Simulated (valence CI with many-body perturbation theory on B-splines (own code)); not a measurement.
The numbers below are computed, except where a source is named.
# Md LXXI: magnetic and hyperfine properties of the levels

Method: relativistic CI+MBPT: three valence electrons over a frozen Dirac-Fock core [Ar] 3d10, radial functions for each j: 11 s, 11 p, 9 d, 7 f, 5 g, 2 h, 1 i, with the one-electron correlation potential Σ1 (screened to all orders), the two-electron term Σ2, the three-electron term Σ3, Breit, model QED; selected single and double excitations, second order for the rest (own B-spline code, finite nucleus).

No measured spectrum was set against this ion. As an estimate, large intervals hold to a few tenths of a per cent, small ones and those within an open d or f shell to about a per cent.

A/g_I is the dipole constant over the nuclear g factor μ/I (μ in nuclear magnetons, uniformly magnetised nucleus), B/Q the quadrupole constant per barn. Both hold the static response of the core; the bare values leave it out. Large factors of s and p1/2 electrons are usually good to 5 to 10 %; those of open d and f shells near neutrality can be off by tens of per cent, and small factors of p3/2, d and f electrons come from cancelling terms and can be off by a factor of two or in sign, in half-filled shells by more. B is blank for J = 1/2, where it vanishes, and for nearly pure S terms. Energies count from the lowest level.

Levels are named by their leading jj configuration (3d3/2^4 stands for four electrons in 3d with j = 3/2), which in mixed levels can hold well under half, so a name can repeat and another be missing. Letters in brackets count levels of one name in rising energy.

| Level | E (× 10³ cm⁻¹) | g | A/g_I (MHz) | A/g_I bare | B/Q (MHz/b) | B/Q bare |
| --- | --- | --- | --- | --- | --- | --- |
| (4s^2 4p1/2) J=1/2 | 0.00 | 0.649 | 3810000 | 3720000 |  |  |
| (4s 4p1/2^2) J=1/2 | 1422.6 | 2.046 | 1.00e+07 | 9780000 |  |  |
| (4s^2 4p3/2) J=3/2 | 4271.3 | 1.323 | 207000 | 199000 | 464000 | 453000 |
| (4s 4p1/2 4p3/2) J=3/2 [a] | 5510.5 | 1.620 | 1980000 | 1930000 | 380000 | 371000 |
| (4s 4p1/2 4p3/2) J=5/2 | 5622.7 | 1.329 | 2880000 | 2810000 | 409000 | 400000 |
| (4s 4p1/2 4p3/2) J=3/2 [b] | 5765.1 | 1.011 | 251000 | 243000 | 222000 | 217000 |
| (4s 4p1/2 4p3/2) J=1/2 | 5787.6 | 1.296 | -4240000 | -4140000 |  |  |
| (4s^2 4d3/2) J=3/2 | 6399.3 | 0.799 | 77000 | 78300 | 88300 | 87600 |
| (4p1/2^2 4p3/2) J=3/2 | 7178.7 | 1.309 | 243000 | 234000 | 437000 | 427000 |
| (4s^2 4d5/2) J=5/2 | 7212.0 | 1.192 | 59900 | 60100 | 84900 | 83600 |
| (4s 4p1/2 4d3/2) J=3/2 [a] | 7529.8 | 0.512 | -809000 | -787000 | 85300 | 84300 |
| (4s 4p1/2 4d3/2) J=5/2 | 7637.8 | 1.013 | 2810000 | 2740000 | 58500 | 58500 |
| (4s 4p1/2 4d3/2) J=1/2 | 7801.2 | 0.421 | -4430000 | -4320000 |  |  |
| (4s 4p1/2 4d3/2) J=3/2 [b] | 7834.6 | 1.242 | 2720000 | 2650000 | 57700 | 56900 |
| (4s 4p1/2 4d5/2) J=5/2 [a] | 8465.9 | 1.356 | 901000 | 881000 | 82100 | 80700 |
| (4s 4p1/2 4d5/2) J=7/2 | 8553.6 | 1.231 | 1990000 | 1940000 | 40800 | 40500 |
| (4s 4p1/2 4d5/2) J=5/2 [b] | 8626.8 | 1.032 | -11400 | -8380 | 86400 | 84800 |
| (4s 4p1/2 4d5/2) J=3/2 | 8646.0 | 1.116 | -2620000 | -2550000 | 43000 | 42400 |
| (4p1/2^2 4d3/2) J=3/2 | 9157.5 | 0.782 | 105000 | 103000 | 86200 | 85500 |
| (4s^2 4f5/2) J=5/2 | 9360.2 | 0.848 | 16700 | 19100 | 28600 | 25900 |
| (4s^2 4f7/2) J=7/2 | 9628.7 | 1.135 | 32300 | 33300 | 29700 | 25300 |
| (4s 4p3/2^2) J=5/2 | 9840.6 | 1.444 | 2180000 | 2120000 | 58900 | 57600 |
| (4s 4p3/2^2) J=1/2 | 10053 | 1.956 | 1.01e+07 | 9820000 |  |  |
| (4p1/2^2 4d5/2) J=5/2 | 10077 | 1.187 | 275 | 4450 | 70800 | 69700 |
| (4s 4p3/2^2) J=3/2 | 10090 | 1.190 | -1760000 | -1720000 | -48200 | -47300 |
| (4s 4p1/2 4f5/2) J=5/2 [a] | 10602 | 0.700 | -582000 | -565000 | 25900 | 23200 |
| (4s 4p1/2 4f5/2) J=7/2 | 10693 | 0.992 | 1960000 | 1910000 | -8970 | -10800 |
| (4s 4p1/2 4f5/2) J=5/2 [b] | 10751 | 1.060 | 1360000 | 1330000 | 49400 | 46800 |
| (4s 4p1/2 4f5/2) J=3/2 | 10757 | 0.648 | -2720000 | -2650000 | 2000 | 811 |
| (4s 4p1/2 4f7/2) J=7/2 [a] | 10890 | 1.220 | 445000 | 436000 | 21900 | 17600 |
| (4s 4p1/2 4f7/2) J=9/2 | 10984 | 1.179 | 1550000 | 1510000 | -21000 | -24200 |
| (4s 4p1/2 4f7/2) J=7/2 [b] | 11014 | 1.052 | 53500 | 54600 | 56600 | 52100 |
| (4s 4p1/2 4f7/2) J=5/2 | 11034 | 1.064 | -1870000 | -1820000 | 1570 | -1270 |
| (4p1/2 4p3/2^2) J=3/2 | 11394 | 1.446 | -476000 | -466000 | 15300 | 15000 |
| (4p1/2 4p3/2^2) J=5/2 | 11409 | 1.181 | 981000 | 953000 | 12800 | 12500 |
| (4p1/2 4p3/2^2) J=1/2 | 11512 | 0.655 | 3840000 | 3740000 |  |  |
| (4s 4p3/2 4d3/2) J=3/2 [a] | 11909 | 1.274 | 1060000 | 1030000 | -863 | -1580 |
| (4s 4p3/2 4d3/2) J=1/2 [a] | 11912 | 2.213 | 4700000 | 4580000 |  |  |
| (4s 4p3/2 4d3/2) J=5/2 [a] | 11917 | 1.223 | 1370000 | 1330000 | 190000 | 185000 |
| (4s 4p3/2 4d3/2) J=7/2 | 11966 | 1.213 | 1560000 | 1520000 | 525000 | 514000 |

Timing: the run behind this took 98 s of wall time on one thread of Arm Neoverse V2. The host was shared, so the time is rough.
